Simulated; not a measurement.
Species: Am4+. Configuration: [Rn] 5f5. Calculated with a radial shooting solver on a logarithmic mesh with Libxc functionals: scalar-relativistic Kohn-Sham, LDA (Slater exchange, Perdew-Wang correlation), spin-polarised, spherical densities, finite nucleus; open shells are filled with parallel spins first (spin-orbit coupling, left out, can overturn this in heavy ions); Fermi nuclear charge, rms radius 5.9048 fm.

Normalised radial functions P(r) = r R(r), r in bohr:

r	5d down	6p up
0.001122	0.0000	0.0032
0.001771	0.0001	0.0065
0.002772	0.0005	0.0131
0.004373	0.0015	0.0263
0.006844	0.0049	0.0502
0.0108	0.0155	0.0908
0.0169	0.0457	0.1439
0.02667	0.1239	0.1813
0.04174	0.2799	0.1275
0.06585	0.4790	-0.0781
0.1031	0.4487	-0.2490
0.1626	-0.1487	0.0054
0.2545	-0.7310	0.3485
0.4016	-0.0244	-0.1357
0.6336	1.1843	-0.4689
0.9917	1.0184	0.4319
1.565	0.2793	0.9342
2.449	0.0234	0.4352
3.864	0.0003	0.0532
6.048	0.0000	0.0011

5d down: eigenvalue -154.21 eV, 2 radial nodes at r = 0.149, 0.405 bohr, <r> = 0.819 bohr, 90 % of the charge inside 1.19 bohr. 6p up: eigenvalue -63.210 eV, 4 radial nodes at r = 0.0570, 0.162, 0.370, 0.830 bohr, <r> = 1.62 bohr, 90 % of the charge inside 2.31 bohr.

Time and hardware: the run behind this took 0.44 s on one thread (processor not recorded).
